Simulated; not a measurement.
## Relative energy of two isomers of CBClF+

Structure X is the triplet with the links of `FB=[C+]Cl` and structure Y is the triplet with the links of `F[C+]=BCl`. Both are isolated ions in the gas phase, relaxed with PBE0-D4/def2-TZVP.

X (Å):

```xyz
4

C     0.0000    0.0000   -0.6209
B     0.0000    0.0000    0.7779
Cl    0.0000    0.0000   -2.1788
F     0.0000    0.0000    2.0218
```

Y (Å):

```json
{"atom": "C", "x (Å)": "0.0000", "y (Å)": "0.0000", "z (Å)": "-0.7969"}
{"atom": "B", "x (Å)": "0.0000", "y (Å)": "0.0000", "z (Å)": "0.5998"}
{"atom": "Cl", "x (Å)": "0.0000", "y (Å)": "0.0000", "z (Å)": "2.2186"}
{"atom": "F", "x (Å)": "0.0000", "y (Å)": "0.0000", "z (Å)": "-2.0214"}
```

Problem. Estimate E(Y) − E(X) at the level CCSD(T)/def2-TZVPP.

Solution. Calculated at CCSD(T)/def2-TZVPP: E(Y) − E(X) = +24.3 kcal/mol, so structure X lies lower.

How the difference moves with the method:

```tsv
level	geometry	E(Y) − E(X) (kcal/mol)	departure from the last row (kcal/mol)	job, with rough time for the two
PBE0-D4/def2-TZVP	PBE0-D4/def2-TZVP	+22.6	−1.7	optimisation, 23 s
HF/def2-TZVPP	PBE0-D4/def2-TZVP	+22.6	−1.7	part of the CCSD(T) run
MP2/def2-TZVPP	PBE0-D4/def2-TZVP	+25.3	+1.0	part of the CCSD(T) run
CCSD(T)/def2-TZVPP	PBE0-D4/def2-TZVP	+24.3		single point, 19 s
```

As drawn, Y has 1 C–F, 1 B–Cl in place of 1 B–F, 1 C–Cl.

The levels shown agree on the order. The largest departure from CCSD(T)/def2-TZVPP is that of HF/def2-TZVPP, 1.7 kcal/mol. Levels run at GFN2-xTB geometries aren't shown. The triplet state of X needn't be its ground state. The triplet state of Y needn't be its ground state.

With harmonic frequencies from PBE0-D4/def2-TZVP (ideal gas, rigid rotor, one conformer each, 298.15 K, 1 atm): on the last row, ΔE + ΔZPE = +23.8, ΔH = +24.1, ΔG = +23.4 kcal/mol.

Open shells are spin-unrestricted. The correlated steps freeze 8 core orbitals. Codes used: unnamed code; the last row on 2 threads of Intel(R) Xeon(R) 6975P-C (Granite Rapids) on a shared host.
